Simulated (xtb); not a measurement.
Intended: BF, charge -1, doublet, geometry from GFN2-xTB (the spin is typed, not shown lowest), GFN2-xTB with ALPB(water) (xtb).

The xtb input:
```
$ xtb mol.xyz --gfn 2 --chrg -1 --uhf 1 --alpb water --iterations 3 --json

# file mol.xyz
2

B     -0.00000000    -0.00000000    -1.05967647
F      0.00000000     0.00000000     0.58870915
```

The log (banner, timings and long lists left out):

```
          :  GBSA solvation                   true          :
          :  PC potential                    false          :
          :  electronic temp.          300.0000000     K    :
          :  accuracy                    1.0000000          :
          :  -> integral cutoff          0.2500000E+02      :
          :  -> integral neglect         0.1000000E-07      :
          :  -> SCF convergence          0.1000000E-05 Eh   :
          :  -> wf. convergence          0.1000000E-03 e    :
          :  Broyden damping             0.4000000          :
          :  net charge                         -1          :
          :  unpaired electrons                  1          :
          ...................................................
ERROR STOP

Error termination. Backtrace:

 iter      E             dE          RMSdq      gap      omega  full diag
   1     -6.0316041 -0.603160E+01  0.967E+00    0.00       0.0  T
   2     -6.0358822 -0.427810E-02  0.640E+00    0.00       1.0  T
   3     -6.0367370 -0.854745E-03  0.181E+00    0.00       1.0  T

   *** convergence criteria cannot be satisfied within 3 iterations ***

         #    Occupation            Energy/Eh            Energy/eV
      -------------------------------------------------------------
         1        2.0000           -0.6387720             -17.3819
         2        2.0000           -0.3744018             -10.1880
         3        2.0000           -0.3618009              -9.8451
         4        2.0000           -0.3618009              -9.8451
         5        2.0000           -0.1529966              -4.1632
         6        0.5000           -0.0596773              -1.6239 (HOMO)
         7        0.5000           -0.0596773              -1.6239 (LUMO)
         8                          0.1543167               4.1992
      -------------------------------------------------------------
                  HL-Gap            0.0000000 Eh            0.0000 eV
             Fermi-level           -0.0830071 Eh           -2.2587 eV

########################################################################
[ERROR] Program stopped due to fatal error
-3- Single point calculation terminated
-2- xtb_calculator_singlepoint: Electronic structure method terminated
-1- scf: Self consistent charge iterator did not converge
########################################################################

abnormal termination of xtb
```

### Question
What went wrong, and how is it mended?

### Answer
--iterations 3 is too few SCF cycles. The run doesn't converge: `-1- scf: Self consistent charge iterator did not converge`. Mend: leave the default.
```diff
-$ xtb mol.xyz --gfn 2 --chrg -1 --uhf 1 --alpb water --iterations 3 --json
+$ xtb mol.xyz --gfn 2 --chrg -1 --uhf 1 --alpb water --json
```
The mended run converges to -6.03611 Eh.
